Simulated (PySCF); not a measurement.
MZn cations for M along the halogens

CCSD(T) with double-zeta basis sets in PySCF, for the lowest determinant that a PBE0 search found; no spin–orbit coupling. De refers to high-spin ground-configuration atoms (the charge goes to the atom of lower measured ionisation energy or higher electron affinity, which is not always the lowest computed limit).

```csv
M,basis,"reference, frozen orbitals",charged atom,state (unpaired electrons),Re (Å),ωe (cm⁻¹),De (eV)
F,x2c-SVPall,"RHF, 6",Zn+,singlet (closed shell),1.733,705,2.72
Cl,x2c-SVPall,"RHF, 10",Zn+,singlet (closed shell),2.078,458,2.49
Br,pcseg-1,"RHF, 14",Zn+,singlet (closed shell),2.206,352,2.33
I,def2-SVP,"RHF, 9",Zn+,singlet (closed shell),2.412,267,1.98
At,def2-SVP,"RHF, 9",At+,singlet (closed shell),2.508,234,n/a
```

The shortest bond is that of ZnF⁺ (1.733 Å), the longest that of ZnAt⁺ (2.508 Å).

The rows differ in basis set, which adds steps of its own.

Down a group the atoms grow and get heavier, so bonds lengthen and wavenumbers fall; this series shows no clear exception.

Correlated steps freeze the inner cores (6 to 14 orbitals); shallow outer-core shells are correlated. Correlated levels converge slowly with the basis: in double zeta they bind strong bonds too weakly, by up to about 1 eV, and carry superposition errors of some tenths. These are scalar-relativistic numbers at best; spin–orbit coupling would shift them, the dissociation energy most. For an ion De counts to the pair picked by the measured ionisation energies or electron affinities, which need not be the lowest pair at this level. Where the molecule has an RHF reference, its open-shell atoms are computed with UHF. The CCSD T1 diagnostic is raised in ZnF⁺, a sign that a single reference may not be enough there.
